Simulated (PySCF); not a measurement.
Predicted microwave data (PBE0-D3(BJ)/def2-SVP geometry optimisation, gas phase in PySCF 2.14.0) for one isomer of C7H13NO:

```
Rotational constants : A = 3032, B = 991.8, C = 891.8 MHz
Dipole components    : |μa| = 1.03 D, |μb| = 3.13 D, |μc| = 0.36 D
Inertial defect      : -109.54 u·Å²
κ                    : -0.91
```

Question: Which structure is it? (One computed conformer of each.)
A. `[O:1]=[CH:2][NH:3][CH:4]1[CH2:5][CH2:6][CH2:7][CH2:8][CH2:9]1` with O1–C2–N3–C4 0°, C2–N3–C4–C5 -116°, N3–C4–C5–C6 -70°, C4–C5–C6–C7 -55°, C5–C6–C7–C8 55°, C6–C7–C8–C9 -55°
B. `[CH2:1]=[CH:2][C:3](=[O:4])[N:5]([CH3:6])[CH:7]([CH3:8])[CH3:9]` with C1–C2–C3–O4 5°, C2–C3–N5–C6 5°, C3–N5–C7–C8 124°
C. `[CH2:1]=[CH:2][CH2:3][C@@H:4]([CH3:5])[CH2:6][C:7]([NH2:8])=[O:9]` with C1–C2–C3–C4 -110°, C2–C3–C4–C5 -66°, C3–C4–C6–C7 62°, C4–C6–C7–N8 -135°, C6–C7–N8–H 5° and 180°

Answer: B. It is C=CC(=O)N(C)C(C)C, a near-prolate asymmetric top, point group C1. The candidates at the same level (rigid rotor, commonest isotopes):

```
              SMILES  A (MHz)  B (MHz)  C (MHz)  μa (D)  μb (D)  μc (D)  Δ (u·Å²)  point group                        rotor
C=CC[C@@H](C)CC(N)=O     1869     1311    934.7    0.83    1.74    2.59   -115.04           C1               asymmetric top
        O=CNC1CCCCC1     3326     1011    915.6    3.40    0.08    1.85    -99.90      near Cs  near-prolate asymmetric top
   C=CC(=O)N(C)C(C)C     3032    991.8    891.8    1.03    3.13    0.36   -109.54           C1  near-prolate asymmetric top
```

`C=CC[C@@H](C)CC(N)=O` has A 38 % too low; `O=CNC1CCCCC1` has A 10 % too high. No structure here is proved a minimum.

Cost: 3 timed runs behind this (PBE0-D3(BJ)/def2-SVP geometry optimisation; inputs of 22 atoms) took 2.5 to 7.4 min of wall time each, on one thread of Arm Neoverse V1 (where recorded). Some hosts were shared with other jobs.
